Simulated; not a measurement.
Molecule: disilicon carbide, CSi$_{2}$ (charge 0, singlet). SMILES: [Si]=C=[Si]
Structure (B3LYP-D3(BJ)/def2-TZVP minimum search):
```
C
Si 1 1.6891
Si 1 1.6891 2 134.57
```
Charge 0, spin multiplicity 1.

Property: vertical ionisation energy (to the doublet state of charge +1; each state is the SCF solution reached for its spin; for the doublet the Hartree-Fock reference is unstable and T1 is 0.036), in eV. Conventions: valence correlation only, UHF/UKS for unpaired electrons, spin-orbit terms neglected. Non-relativistic. 

```csv
level,program,vertical ionisation energy (eV)
HF/aug-cc-pV(Q+d)Z,unnamed code,7.68
RI-HF/aug-cc-pV(T+d)Z,unnamed code,___
SVWN5/def2-TZVPD,unnamed code,9.16
PBE0/def2-TZVPD,unnamed code,___
CAM-B3LYP/def2-TZVPD,unnamed code,9.12
wB97M-V/def2-TZVPD,unnamed code,9.08
wB97X-V/def2-TZVPD,unnamed code,9.13
B2PLYP/def2-TZVPD,unnamed code,9.30
RI-MP2/aug-cc-pV(T+d)Z,unnamed code,___
RI-MP2/aug-cc-pV(Q+d)Z,unnamed code,9.81
CCSD/aug-cc-pV(D+d)Z,unnamed code,9.23
CCSD/aug-cc-pV(T+d)Z,unnamed code,___
CCSD(T)/aug-cc-pV(D+d)Z,unnamed code,9.16
CCSD(T)/aug-cc-pV(T+d)Z,unnamed code,9.26
```

Question: Fill in the missing entries.

Answer: 
- RI-HF/aug-cc-pV(T+d)Z, vertical ionisation energy (eV): 7.69
- PBE0/def2-TZVPD, vertical ionisation energy (eV): 9.20
- RI-MP2/aug-cc-pV(T+d)Z, vertical ionisation energy (eV): 9.75
- CCSD/aug-cc-pV(T+d)Z, vertical ionisation energy (eV): 9.31
